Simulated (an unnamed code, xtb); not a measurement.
Stretching the Be1–H2 bond in BeH2O (SMILES [BeH][OH]) (multiplicity 1 held, fragments rigid). Energies count from the point at 1.328 Å.
Geometry at that point (charge 0, multiplicity 1):
```xyz
4

Be    -0.78408    -0.35296     0.02982
H     -1.99530    -0.89493     0.07985
O      0.51114     0.18522    -0.07360
H      1.04250     0.82503     0.38969
```

```json
[
 {"level": "GFN2-xTB", "energy at R = 4.249 Å (kcal/mol)": "113.52", "cost": "-"},
 {"level": "R-HF/aug-cc-pVDZ", "energy at R = 4.249 Å (kcal/mol)": "149.26", "cost": "-"},
 {"level": "U-HF/aug-cc-pVDZ", "energy at R = 4.249 Å (kcal/mol)": "72.24", "cost": "-"},
 {"level": "R-MP2/aug-cc-pVDZ", "energy at R = 4.249 Å (kcal/mol)": "124.38", "cost": "-"},
 {"level": "U-MP2/aug-cc-pVDZ", "energy at R = 4.249 Å (kcal/mol)": "87.27", "cost": "-"},
 {"level": "R-SCS-MP2/aug-cc-pVDZ", "energy at R = 4.249 Å (kcal/mol)": "119.75", "cost": "-"},
 {"level": "U-SCS-MP2/aug-cc-pVDZ", "energy at R = 4.249 Å (kcal/mol)": "90.53", "cost": "-"},
 {"level": "R-CCSD/aug-cc-pVDZ", "energy at R = 4.249 Å (kcal/mol)": "94.24", "cost": "-"},
 {"level": "U-CCSD/aug-cc-pVDZ", "energy at R = 4.249 Å (kcal/mol)": "91.77", "cost": "-"},
 {"level": "R-CCSD(T)/aug-cc-pVDZ", "energy at R = 4.249 Å (kcal/mol)": "88.23", "cost": "-"},
 {"level": "U-CCSD(T)/aug-cc-pVDZ", "energy at R = 4.249 Å (kcal/mol)": "91.68", "cost": "-"},
 {"level": "R-CCSDT/aug-cc-pVDZ", "energy at R = 4.249 Å (kcal/mol)": "91.59", "cost": "-"},
 {"level": "R-CCSDT(Q)/aug-cc-pVDZ", "energy at R = 4.249 Å (kcal/mol)": "91.05", "cost": "-"},
 {"level": "CASSCF(2,2)/aug-cc-pVDZ", "energy at R = 4.249 Å (kcal/mol)": "80.23", "cost": "-"},
 {"level": "SC-NEVPT2 on CASSCF(2,2)/aug-cc-pVDZ", "energy at R = 4.249 Å (kcal/mol)": "86.37", "cost": "×1"},
 {"level": "FIC-NEVPT4(SD) on CASSCF(2,2)/aug-cc-pVDZ", "energy at R = 4.249 Å (kcal/mol)": "90.57", "cost": "×1"},
 {"level": "FIC-MRCISD on CASSCF(2,2)/aug-cc-pVDZ", "energy at R = 4.249 Å (kcal/mol)": "89.78", "cost": "-"},
 {"level": "FIC-MRCISD+Q on CASSCF(2,2)/aug-cc-pVDZ", "energy at R = 4.249 Å (kcal/mol)": "91.34", "cost": "×2"}
]
```

The rows run from 72.24 (U-HF/aug-cc-pVDZ) to 149.26 kcal/mol (R-HF/aug-cc-pVDZ). In aug-cc-pVDZ the value moves U-HF 72.24, U-MP2 87.27, U-CCSD 91.77, U-CCSD(T) 91.68, a shift of 19.44 from U-HF to U-CCSD(T). At this nearly broken bond R-CCSD ends too high (94.24) and R-CCSD(T) drops too low (88.23), against 91.59 from R-CCSDT and 91.34 from FIC-MRCISD+Q: this is a failure of these two methods on a closed-shell reference, not the bond's true energy.

Restricted levels (R-, RO-) in cc, def2 and unpolarised 6-31G sets keep to the state of the molecule at rest. U- levels take the lowest unrestricted solution at each point, which mixes spins at long bonds. Active spaces are followed from a long bond inwards. Curves can end on different states.

Cores are frozen in the correlated methods.

Doubts at one or more of the structures used: a restricted determinant that unrestricted orbitals would lower (R-HF/aug-cc-pVDZ, R-MP2/aug-cc-pVDZ, R-SCS-MP2/aug-cc-pVDZ, R-CCSD/aug-cc-pVDZ, R-CCSD(T)/aug-cc-pVDZ, R-CCSDT/aug-cc-pVDZ, R-CCSDT(Q)/aug-cc-pVDZ); a spin-contaminated determinant (U-HF/aug-cc-pVDZ, U-MP2/aug-cc-pVDZ, U-SCS-MP2/aug-cc-pVDZ, U-CCSD/aug-cc-pVDZ, U-CCSD(T)/aug-cc-pVDZ); other coupled-cluster roots lie near (R-CCSD/aug-cc-pVDZ, R-CCSD(T)/aug-cc-pVDZ, R-CCSDT/aug-cc-pVDZ, R-CCSDT(Q)/aug-cc-pVDZ); T1 above 0.05 (R-CCSD/aug-cc-pVDZ, R-CCSD(T)/aug-cc-pVDZ, R-CCSDT/aug-cc-pVDZ, R-CCSDT(Q)/aug-cc-pVDZ); the program's own flag: other amplitudes (U-CCSD/aug-cc-pVDZ, U-CCSD(T)/aug-cc-pVDZ).

Programs: the unnamed code with Gaussian orbitals; xtb for the GFN methods.  The GFN methods have no spin term and hold the electronic entropy of 300 K.

Costs are rough ratios of core time to SC-NEVPT2 on CASSCF(2,2)/aug-cc-pVDZ (about 1.0 s over the structures, on one shared machine); a dash marks a level with no comparable run of its own.
